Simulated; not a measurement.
Results of a calculation; reference values are marked as such.
Cf+, configuration [Rn] 5f9 7s1 7p1 (not the ground configuration). Level of theory: Dirac Kohn-Sham, BLYP, spin-unpolarised, spherical densities, point nucleus; open shells fill j = l - 1/2 first (a radial shooting solver on a logarithmic mesh with Libxc functionals).

Normalised radial functions P(r) = r R(r) (large component), r in bohr:

```
   r/bohr * 7s1/2, o 7p3/2 (the largest magnitude, 0.642, reaches the edge; | marks zero, & curves that meet)
 0.002233                             o *
 0.002621                             o *
   0.0031                             o *
 0.003638                             o *
 0.004304                             o *
  0.00505                             o *
 0.005927                             o *
 0.007011                             |o*
 0.008228                             |o*
 0.009733                             |&
  0.01142                             |&
  0.01351                             *o
  0.01586                            *| o
  0.01861                            *| o
  0.02201                           * | o
  0.02583                          *  | o
  0.03055                          *  | o
  0.03585                          *  | o
  0.04241                           * | o
  0.04977                            *|o
  0.05841                             &
   0.0691                            o| *
  0.08108                           o |   *
  0.09592                          o  |   *
   0.1126                          o  |   *
   0.1332                           o | *
   0.1563                            *o
   0.1834                         *   | o
   0.2169                       *     |   o
   0.2545                        *    |   o
   0.3011                           * |  o
   0.3534                             |o *
    0.418                          o  |      *
   0.4905                       o     |        *
   0.5756                       o     |     *
   0.6809                         o  *|
   0.7991                     *       o
   0.9453                *            |    o
    1.109                *            |        o
    1.312                     *       |          o
     1.54                             *        o
    1.807                             |    o    *
    2.138                           o |                  *
    2.509                    o        |                        *
    2.968             o               |                          *
    3.482         o                   |                        *
    4.119       o                     |                   *
    4.834        o                    |             *
    5.673           o                 |        *
    6.711                o            |    *
    7.875                     o       | *
    9.316                         o   |*
    10.93                           o *
    12.93                            o*
    15.18                             &
```

7s1/2: eigenvalue -11.344 eV, 6 radial nodes at r = 0.0136, 0.0571, 0.147, 0.320, 0.670, 1.54 bohr, <r> = 3.35 bohr, 90 % of the charge inside 4.82 bohr. 7p3/2 (empty): eigenvalue -5.975 eV, 5 radial nodes at r = 0.0575, 0.161, 0.364, 0.798, 2.04 bohr, <r> = 4.75 bohr, 90 % of the charge inside 6.86 bohr.

The run behind this needed 0.26 s (wall time) on one thread (processor not recorded).
